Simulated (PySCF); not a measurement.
## A parent and its derivatives

Computed with TDDFT B3LYP/def2-SVPD, vertical, gas phase, core orbitals frozen in the response (PySCF). Geometries: GFN2-xTB; one conformer of each isolated species. Triplets are in the Tamm–Dancoff approximation. 'Strongest' means the level of largest summed f among the lowest 8 singlets; it needn't be the same kind of state in each.

Parent: `N(C)(C)[SiH2]S`, with lowest singlet excitation energy 5.33 eV, LUMO energy -0.04 eV, lowest triplet energy 5.18 eV, oscillator strength of the strongest level 0.03, HOMO energy -6.35 eV. Its spectrum: 233 nm (f 0.012); 225 nm (f 0.008); 210 nm (f 0.006); 209 nm (f 0.023); 203 nm (f 0.006).

(1) How do these changes move the values? H on C replaced by CH3 (`CCN(C)[SiH2]S`); H on C replaced by vinyl (`C=CCN(C)[SiH2]S`); H on C replaced by CH=NH (`[H]/N=C\CN(C)[SiH2]S`); H on C replaced by CH2NH2 (`CN(CCN)[SiH2]S`).

## Answers

(1) 

```json
{"change": "H on C replaced by CH3", "SMILES": "CCN(C)[SiH2]S", "Δ S1 (eV)": "+0.07", "Δ LUMO (eV)": "-0.01", "Δ T1 (eV)": "+0.08", "Δ f (strongest)": "0.00", "Δ HOMO (eV)": "+0.02"}
{"change": "H on C replaced by vinyl", "SMILES": "C=CCN(C)[SiH2]S", "Δ S1 (eV)": "-0.34", "Δ LUMO (eV)": "-0.33", "Δ T1 (eV)": "-0.70", "Δ f (strongest)": "-0.01", "Δ HOMO (eV)": "+0.03"}
{"change": "H on C replaced by CH=NH", "SMILES": "[H]/N=C\\CN(C)[SiH2]S", "Δ S1 (eV)": "-0.52", "Δ LUMO (eV)": "-0.58", "Δ T1 (eV)": "-0.96", "Δ f (strongest)": "+0.01", "Δ HOMO (eV)": "-0.26"}
{"change": "H on C replaced by CH2NH2", "SMILES": "CN(CCN)[SiH2]S", "Δ S1 (eV)": "-0.17", "Δ LUMO (eV)": "-0.11", "Δ T1 (eV)": "-0.09", "Δ f (strongest)": "+0.01", "Δ HOMO (eV)": "+0.32"}
```

S1 falls most with H on C replaced by CH=NH (-0.52 eV), and it rises most with H on C replaced by CH3 (+0.07 eV). S1 is simply the lowest singlet of each species and needn't be the same kind of state throughout. Over these 4 changes the shifts of S1 and of the HOMO–LUMO gap correlate with r = 0.68.

Lowest levels of each derivative:
- `CCN(C)[SiH2]S`: 5.40 eV (f 0.013); 5.58 eV (f 0.005); 5.97 eV (f 0.024)
- `C=CCN(C)[SiH2]S`: 4.99 eV (f 0.014); 5.58 eV (f 0.005); 5.66 eV (f 0.015)
- `[H]/N=C\CN(C)[SiH2]S`: 4.80 eV (f 0.004); 5.44 eV (f 0.009); 5.57 eV (f 0.003)
- `CN(CCN)[SiH2]S`: 5.15 eV (f 0.011); 5.28 eV (f 0.002); 5.61 eV (f 0.016)

Cost: 5 timed runs behind this (TDDFT B3LYP/def2-SVPD; inputs of 14 to 19 atoms) took 60 s to 2.2 min of wall time each (median 91 s), on one thread of Intel Xeon at 2.5 GHz. The hosts were shared, so the times are rough.
